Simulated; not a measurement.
The gradient vanishes at this geometry of [TeCl4]+.

```xyz
5

Te     0.2677    -0.0499     0.3025
Cl     0.8471    -2.5975    -0.1127
Cl     1.5593     2.2451     0.0569
Cl    -1.0857     1.9124    -0.0615
Cl    -1.5883    -1.5101    -0.1852
```
Charge +1, spin multiplicity 4.

Q: Minimum or saddle, according to r2SCAN/def2-TZVP with def2 ECPs, unrestricted?

A: Minimum. Vibrational wavenumbers (cm⁻¹): 42, 44, 81, 167, 188, 193 (the lowest ones). At this level the state lies 49.0 kcal/mol above the end found at multiplicity 2. At this point <S²> = 3.76. Spin–orbit coupling is left out, which matters for heavy atoms.
